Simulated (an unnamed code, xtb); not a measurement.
One start relaxed at several levels (xtb for GFN2-xTB, else the unnamed code in def2-TZVP with def2 ECPs; the unnamed code runs restricted): HfOF2, start shape: T-shaped, trans F/O.

```xyz
4

Hf     0.0421    -0.4006     0.4162
O      0.7100     1.0152     1.9065
F     -0.6723    -1.9150    -1.1778
F     -0.0799     1.3002    -1.1449
```
Charge 0, spin multiplicity 1.

The start has about Cs symmetry, which a relaxation tends to keep; saddle points are then followed down their imaginary modes, and whether a run stops on one can hang on numerical noise. Bonds are judged by distance (1.2 times the sum of covalent radii, 1.32 for bridging hydrogen, 1.5 where pieces are held stiffly; atoms across a flat four-ring of two O, N, S or halogen bridges, and doubly bridged s-block atoms, are not joined).

```csv
level,first stationary point,lowering from it (kcal/mol),final structure,point group,F–Hf bonds (Å),Hf–O bonds (Å),lowest mode (cm⁻¹),"rough cost (core-s, shared machine)"
GFN2-xTB,"first-order saddle, 86i cm⁻¹",2.8,"same bonds, pyramidal, angles summing to 323°",Cs,1.866,1.763,107,-
PBE0-D3(BJ),minimum,0.0,"same bonds, pyramidal, angles summing to 338°",Cs,1.928,1.754,107,100
```

Spin–orbit coupling is left out, which matters for heavy atoms.
PBE0-D3(BJ): The run left the plane of its flat start without a push: numerical noise or an electronic solution of lower symmetry broke it.
